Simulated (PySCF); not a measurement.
Input of a run (PBE0-D3(BJ)/def2-SVP geometry optimisation, gas phase (PySCF 2.14.0)), started from GFN2-xTB:
```
{"job": {"xc": "PBE0", "basis": "def2-SVP", "d3": "d3bj", "grid": 1, "shake": 0.01, "kind": "geom"}, "charge": 0, "multiplicity": 1}
C     -1.582570    -1.306800     0.525580
N     -1.508240    -0.050510    -0.216070
Si    -2.853500     1.027060    -0.376680
C     -0.337880    -0.024010    -1.112960
C      0.930490     0.034510    -0.366230
C      1.098230     0.971420     0.666700
C      2.321090     1.000370     1.342100
N      3.341320     0.205460     1.057680
C      3.164090    -0.674110     0.109410
C      1.994870    -0.805280    -0.636000
H     -1.787010    -2.136410    -0.138750
H     -2.421140    -1.222110     1.233900
H     -0.707200    -1.458760     1.066260
H     -3.892820     0.596120    -1.305980
H     -2.262410     2.278360    -0.839520
H     -3.410760     1.151760     0.978950
H     -0.372550    -0.903390    -1.761670
H     -0.458130     0.862340    -1.743740
H      0.293140     1.625760     0.933620
H      2.459310     1.715070     2.149140
H      4.000260    -1.319180    -0.114370
H      1.926340    -1.563290    -1.437890
```

Output (energies in Eh, forces in Eh/bohr):
```
step   0  E = -672.02815688  max force = 0.047176
step   1  E = -672.03742714  max force = 0.014234
step   2  E = -672.03795362  max force = 0.003432
step   3  E = -672.03804976  max force = 0.002088
step   4  E = -672.03806186  max force = 0.005056
step   5  E = -672.03818991  max force = 0.003515
step   6  E = -672.03827406  max force = 0.001119
step   7  E = -672.03832113  max force = 0.000813
step   8  E = -672.03832480  max force = 0.001284
step   9  E = -672.03835628  max force = 0.000669
step  10  E = -672.03837555  max force = 0.000320
step  11  E = -672.03838734  max force = 0.000396
optimisation converged
```

Q: Summarise the run.

A: The energy falls by 0.278 eV over 12 energy and gradient evaluations, the largest force component goes from 0.0472 to 4.0e-04 Eh/bohr, and the atoms move by 0.289 Å rms after alignment. The bond that changes most is C1–H13 (N-methyl carbon to methyl hydrogen), which lengthens by 0.064 Å. Bonds longer at the end by more than 0.005 Å: 15 of 22; shorter: 4. Among the angles that change most is H11–C1–H13, from 111.5° to 107.5°. Among the dihedrals that turn most is H18–C4–C5–C10, from -110° to -89°. The energy never rose by more than 1e-6 Eh on the way. The first step brought 91 % of the lowering.

Q: What are the final bond lengths?

A: C1–N2 1.445 Å, N2–Si3 1.740 Å, N2–C4 1.441 Å, C4–C5 1.513 Å, C5–C6 1.396 Å, C6–C7 1.394 Å, C7–N8 1.331 Å, N8–C9 1.330 Å, C9–C10 1.394 Å, C5–C10 1.396 Å, C1–H11 1.108 Å, C1–H12 1.100 Å, C1–H13 1.104 Å, Si3–H14 1.503 Å, Si3–H15 1.493 Å, Si3–H16 1.494 Å, C4–H17 1.109 Å, C4–H18 1.105 Å, C6–H19 1.092 Å, C7–H20 1.097 Å, C9–H21 1.097 Å, C10–H22 1.094 Å. Numbering counts from 1 in the input's order; the species is `C(N([SiH3])C)c1ccncc1`.

The run used 204 basis functions and 83 SCF cycles in all.

Not checked by PBE0-D3(BJ)/def2-SVP frequencies. The numbers are those of one conformer.

Time and hardware: a run of the PBE0-D3(BJ)/def2-SVP geometry optimisation behind this (22 atoms in its input) took 4.9 min (wall time) on one thread of Arm Neoverse V1, with a peak memory of 0.96 GiB. The host was shared with other jobs, which can slow a run.
